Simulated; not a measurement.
`BC(F)CC` + `C=C=NC` → `BCN=C=C` + `CCCF`  (formal exchange of groups at a B–C bond)

Computed with an electronic-structure code on PBE0-D4/def2-TZVP structures; ΔE is electronic, products minus reactants. CCSD(T)/CBS is the MP2 limit (def2-TZVPP, def2-QZVPP) plus CCSD(T) − MP2 in def2-TZVPP, frozen cores. Each species was taken in one conformer, which may not be the lowest.

| species | SCS-MP2/def2-TZVPP energy (Eh) |
| --- | --- |
| `BC(F)CC` | -243.32926 |
| `C=C=NC` | -171.65307 |
| `BCN=C=C` | -197.00212 |
| `CCCF` | -217.98516 |

(1) Work out ΔE.

Largest T1 diagnostic among the species: 0.014.

Answers

(1) ΔE = (-197.00212) + (-217.98516) − (-243.32926) − (-171.65307) = -0.00495 Eh = -13.0 kJ/mol. CCSD(T)/CBS gives -11.3 kJ/mol.

Wall-clock times of runs on species here: CCSD(T)/def2-TZVPP single point (4 runs), 36 s to 8.4 min each. They ran on 2 to 4 threads of various Arm Neoverse and Intel Xeon processors. Shared hosts; development build.
